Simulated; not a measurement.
Geometry optimisation, DFT PBE, scalar-relativistic, plane waves, PAW.

input.yaml

```yaml
crystal:
  lattice:
    - [9.864, 0.0, 0.0]
    - [-4.932, 8.542475, 0.0]
    - [0.0, 0.0, 13.0]
  atoms:
    - { symbol: C, position: [0.0, 0.0, 0.0769231] }
    - { symbol: C, position: [0.1666667, 0.0833333, 0.0769231] }
    - { symbol: C, position: [0.0, 0.25, 0.0769231] }
    - { symbol: C, position: [0.1666667, 0.3333333, 0.0769231] }
    - { symbol: C, position: [0.0, 0.5, 0.0769231] }
    - { symbol: C, position: [0.1666667, 0.5833333, 0.0769231] }
    - { symbol: C, position: [0.0, 0.75, 0.0769231] }
    - { symbol: C, position: [0.1666667, 0.8333333, 0.0769231] }
    - { symbol: C, position: [0.25, 0.0, 0.0769231] }
    - { symbol: C, position: [0.4166667, 0.0833333, 0.0769231] }
    - { symbol: C, position: [0.25, 0.25, 0.0769231] }
    - { symbol: C, position: [0.4166667, 0.3333333, 0.0769231] }
    - { symbol: C, position: [0.25, 0.5, 0.0769231] }
    - { symbol: C, position: [0.4166667, 0.5833333, 0.0769231] }
    - { symbol: C, position: [0.25, 0.75, 0.0769231] }
    - { symbol: C, position: [0.4166667, 0.8333333, 0.0769231] }
    - { symbol: C, position: [0.5, 0.0, 0.0769231] }
    - { symbol: C, position: [0.6666667, 0.0833333, 0.0769231] }
    - { symbol: C, position: [0.5, 0.25, 0.0769231] }
    - { symbol: C, position: [0.6666667, 0.3333333, 0.0769231] }
    - { symbol: C, position: [0.5, 0.5, 0.0769231] }
    - { symbol: C, position: [0.6666667, 0.5833333, 0.0769231] }
    - { symbol: C, position: [0.5, 0.75, 0.0769231] }
    - { symbol: C, position: [0.6666667, 0.8333333, 0.0769231] }
    - { symbol: C, position: [0.75, 0.0, 0.0769231] }
    - { symbol: C, position: [0.9166667, 0.0833333, 0.0769231] }
    - { symbol: C, position: [0.75, 0.25, 0.0769231] }
    - { symbol: C, position: [0.9166667, 0.3333333, 0.0769231] }
    - { symbol: C, position: [0.75, 0.5, 0.0769231] }
    - { symbol: C, position: [0.9166667, 0.5833333, 0.0769231] }
    - { symbol: C, position: [0.75, 0.75, 0.0769231] }
    - { symbol: C, position: [0.9166667, 0.8333333, 0.0769231] }
    - { symbol: C, position: [0.6096045, 0.8913939, 0.1684615], spin: 1.0 }
magnetization:
  spin_polarized: true
basis:
  ecutwfc: 420.0
kpoints:
  mp_grid: { grid: [2, 2, 1] }
hamiltonian:
  xc: pbe
scf:
  occupations: { method: fermi_dirac, width: 0.05 }
  lower_state_search: "off"
relax:
  f_tol: 0.03
  max_steps: 60
  adjacent_minimum: "off"
```

Command:

```bash
$ dft run input.yaml --threads 4 --pin off --max-ram 10240MiB --backend cpu --events-out ev --progress --plain --runs-dir out
```

Where does it end, and by what steps?

The run converged. Limits of this set-up: coarse k mesh, slab without dipole correction, a typed lattice constant that wasn't relaxed here. After 17 steps the energy has fallen by 2.304 eV; C33 moved furthest, 0.98 Å. Parted: C23–C33 (1.74 → 2.51 Å).

```
step  energy less start (eV)  largest force component (eV/Å)  accepted
   0                  0.0000                           4.788       yes
   1                 -1.0140                           2.136       yes
   2                 -1.5221                           1.118       yes
   3                 -1.7058                           0.781       yes
   4                 -1.7554                           0.907       yes
   5                 -1.7971                           0.224       yes
   6                 -1.8007                           0.134       yes
   7                 -1.8061                           0.149       yes
   8                 -1.8186                           0.465       yes
   9                 -1.8209                           1.539       yes
  10                 -1.8844                           0.789       yes
  11                 -2.0855                           0.798       yes
  12                 -2.1828                           0.812       yes
  13                 -2.2760                           0.509       yes
  14                 -2.2995                           0.102       yes
  15                 -2.3032                           0.058       yes
  16                 -2.3038                           0.039       yes
  17                 -2.3044                           0.018       yes
```

```xyz
33
Lattice="9.8640 0.0000 0.0000 -4.9320 8.5425 0.0000 0.0000 0.0000 13.0000" Properties=species:S:1:pos:R:3
C -0.023 0.002 1.035
C 1.205 0.709 0.948
C -1.250 2.131 0.947
C -0.021 2.841 0.894
C -2.492 4.258 0.907
C -1.257 4.975 0.912
C -3.727 6.397 0.948
C -2.492 7.115 0.945
C 2.440 -0.009 0.944
C 3.676 0.709 0.947
C 1.206 2.131 0.911
C 2.440 2.848 0.907
C -0.031 4.264 0.894
C 1.199 4.975 0.946
C -1.256 6.397 0.950
C -0.028 7.103 1.035
C 4.904 0.003 1.034
C 6.113 0.727 1.068
C 3.675 2.131 0.910
C 4.902 2.842 0.891
C 2.440 4.260 0.936
C 3.682 4.975 0.944
C 1.182 6.378 1.069
C 2.441 7.048 1.363
C 7.372 0.057 1.365
C 8.631 0.727 1.070
C 6.131 2.131 0.945
C 7.372 2.846 0.937
C 4.911 4.264 0.891
C 6.138 4.975 0.910
C 3.699 6.378 1.067
C 4.909 7.103 1.034
C 2.440 7.822 2.686
```

Whether the end is a true minimum wasn't checked by a vibrational analysis.

Run time: 8 min on 4 threads of Intel(R) Xeon(R) Platinum 8259CL CPU @ 2.50GHz (Skylake/Cascade Lake) (shared host), peak memory 2.7 GiB.
